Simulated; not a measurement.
Isoelectronic series with 55 electrons, all held in the configuration [Xe] 6s1, which need not be the ground one along the series. All-electron calculation, scalar-relativistic Kohn-Sham, PBE, spin-polarised, spherical densities, finite nucleus; open shells are filled with parallel spins first (spin-orbit coupling, left out, can overturn this in heavy ions); Fermi nuclear charge, rms radius of each element as measured or else 0.836 A^(1/3) + 0.57 fm. Program: a radial shooting solver on a logarithmic mesh with Libxc functionals. Total energies (hartree) and mean radii <r> (bohr):

| ion | E (hartree) | 6s up | 5p down | 5p up | 5s down |
|---|---|---|---|---|---|
| Cs | -7786.6387 | 5.616 | 2.082 | 2.093 | 1.740 |
| La2+ | -8492.2459 | 3.667 | 1.767 | 1.775 | 1.544 |
| Pr4+ | -9233.2032 | 2.947 | 1.555 | 1.561 | 1.392 |
| Pm6+ | -10009.8478 | 2.518 | 1.398 | 1.402 | 1.271 |
| Eu8+ | -10822.5870 | 2.220 | 1.274 | 1.278 | 1.171 |
| Tb10+ | -11671.9763 | 1.996 | 1.174 | 1.176 | 1.087 |
| Ho12+ | -12558.4284 | 1.818 | 1.090 | 1.092 | 1.014 |
| Tm14+ | -13482.6236 | 1.673 | 1.018 | 1.020 | 0.9514 |
| Lu16+ | -14445.0767 | 1.552 | 0.9557 | 0.9573 | 0.8960 |
| Ta18+ | -15446.6195 | 1.448 | 0.9011 | 0.9025 | 0.8468 |
| Re20+ | -16487.8678 | 1.358 | 0.8528 | 0.8539 | 0.8027 |
| Ir22+ | -17569.6109 | 1.278 | 0.8095 | 0.8106 | 0.7629 |
| Au24+ | -18692.6985 | 1.208 | 0.7706 | 0.7715 | 0.7267 |
| Tl26+ | -19858.0279 | 1.145 | 0.7353 | 0.7361 | 0.6936 |
| Bi28+ | -21066.5664 | 1.089 | 0.7031 | 0.7039 | 0.6632 |
| At30+ | -22319.4324 | 1.037 | 0.6737 | 0.6744 | 0.6352 |
| Fr32+ | -23617.3468 | 0.9901 | 0.6466 | 0.6472 | 0.6092 |
| Ac34+ | -24962.3602 | 0.9470 | 0.6215 | 0.6221 | 0.5851 |
| Pa36+ | -26355.1899 | 0.9072 | 0.5983 | 0.5989 | 0.5625 |
| Np38+ | -27797.3619 | 0.8704 | 0.5768 | 0.5773 | 0.5414 |
| Am40+ | -29289.8018 | 0.8361 | 0.5566 | 0.5571 | 0.5216 |
| Bk42+ | -30836.3780 | 0.8042 | 0.5378 | 0.5383 | 0.5029 |
| Es44+ | -32436.7607 | 0.7743 | 0.5202 | 0.5206 | 0.4853 |

Cost: 23 timed runs behind this took 0.23 to 0.26 s of wall time each (median 0.24 s), on one thread (processor not recorded).
